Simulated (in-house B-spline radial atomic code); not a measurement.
Atomic self-consistent-field run: Lr. Computed with a B-spline radial code for spherical atoms: Dirac-Hartree-Fock, average of configuration, Fermi nucleus of rms radius 5.94651 fm, speed of light scaled by 100.

Command:
```bash
python run_scf.py task.json out
```
Settings (nuclear radius in fm, mass in u):
```
Z                103
configuration    [Rn] 5f14 7s2 7p1
hamiltonian      dirac
method           hf
spin_polarised   False
nucleus          fermi
rms_radius       5.94651
atomic_mass      266.11987
speed_of_light   13703.5999084
```

Output (hartree, bohr):
```
 radial grid: 76 intervals, B-splines of order 8, outer radius 50 bohr

 iter        energy (Eh)    residual
    1      -33552.527604    1.50e+00
    2      -33553.798478    3.28e-01
    3      -33556.038242    4.54e-02
    4      -33556.048457    1.41e-02
    5      -33556.050023    4.30e-03
    6      -33556.050184    4.12e-04
    7      -33556.050199    1.34e-04
    8      -33556.050201    1.63e-05
    9      -33556.050201    9.19e-06

 total energy                    -33556.05020
 kinetic                           33552.4634
 electron-nucleus                 -79643.3149
 electron-electron                 12534.8014

 orbital      occ     eigenvalue          <r>       <r^2>       <1/r>       <r^4>     <1/r^2>       r_max    small
 1s1/2      2.000     -4695.0997    0.0146717 0.000287505      102.41  2.0809e-07     20999.4    0.009747  1.40e-05
 2s1/2      2.000      -840.4156    0.0611187  0.00437428     24.4274 3.19404e-05     2405.51     0.05253  3.18e-06
 2p1/2      2.000      -815.4951    0.0515085  0.00320652     24.4525 1.97201e-05     803.796     0.04063  3.18e-06
 2p3/2      4.000      -815.4789    0.0515095  0.00320663     24.4518 1.97214e-05     803.722     0.04063  3.18e-06
 3s1/2      2.000      -222.6653     0.150737   0.0258749      9.7315  0.00099026     576.817      0.1409  1.13e-06
 3p1/2      2.000      -210.1552     0.142672   0.0235124      9.6901 0.000851949     193.685      0.1318  1.12e-06
 3p3/2      4.000      -210.1515     0.142674   0.0235129     9.68992 0.000851987     193.667      0.1318  1.12e-06
 3d3/2      4.000      -187.0159     0.123175   0.0176327     9.64034  0.00053285     113.637      0.1023  1.12e-06
 3d5/2      6.000      -187.0148     0.123176   0.0176328     9.64028 0.000532858     113.636      0.1023  1.12e-06
 4s1/2      2.000       -61.0733     0.314345    0.111052     4.52373   0.0173766      165.71      0.3023  4.28e-07
 4p1/2      2.000       -54.9943     0.312208    0.110301     4.44969   0.0174798      55.732      0.2983  4.17e-07
 4p3/2      4.000       -54.9933     0.312211    0.110303     4.44962   0.0174805     55.7273      0.2983  4.17e-07
 4d3/2      4.000       -43.6729     0.304907    0.106534     4.31041   0.0171233     31.7417      0.2848  3.96e-07
 4d5/2      6.000       -43.6726     0.304908    0.106534     4.31039   0.0171236     31.7412      0.2848  3.96e-07
 5s1/2      2.000       -14.3353     0.633515    0.447477     2.14539    0.278469     44.8545      0.6049  1.43e-07
 5p1/2      2.000       -11.7395     0.654809    0.480208     2.05592    0.326673     14.8625      0.6184  1.33e-07
 5p3/2      4.000       -11.7392     0.654816    0.480217     2.05589    0.326685     14.8613      0.6184  1.33e-07
 4f5/2      6.000       -27.8193     0.285172   0.0938036     4.10409   0.0148738     20.0695      0.2365  3.63e-07
 4f7/2      8.000       -27.8192     0.285173   0.0938039     4.10408   0.0148739     20.0694      0.2365  3.63e-07
 5d3/2      4.000        -7.0879     0.710469    0.572008     1.85849    0.489642     7.67984      0.6498  1.12e-07
 5d5/2      6.000        -7.0879     0.710471    0.572012     1.85848    0.489649     7.67973      0.6498  1.12e-07
 6s1/2      2.000        -2.1968      1.45028     2.34494    0.880246     7.92402     7.80129       1.309  2.91e-08
 6p1/2      2.000        -1.3670      1.61979     2.94836    0.783887     13.0677     2.34427       1.425  2.32e-08
 6p3/2      4.000        -1.3669      1.61982     2.94845    0.783875     13.0685     2.34406       1.425  2.32e-08
 5f5/2      6.000        -1.3849     0.908468    0.978913     1.43354     1.78887     3.42711       0.735  7.00e-08
 5f7/2      8.000        -1.3849      0.90847    0.978917     1.43354     1.78889     3.42709      0.7351  7.00e-08
 7s1/2      2.000        -0.2430      4.19506     19.8354    0.290868     606.976    0.698481       3.577  2.90e-09
 7p1/2      0.333        -0.1527       5.2525     31.2107    0.230666     1526.57    0.174966       4.426  1.74e-09
 7p3/2      0.667        -0.1527      5.25252     31.2109    0.230665      1526.6    0.174957       4.426  1.74e-09
```


For the Dirac Hamiltonian the kinetic term is c α·p + (β - 1)c².

The calculation behind this took 1.4 s of wall time on one thread (processor not recorded).
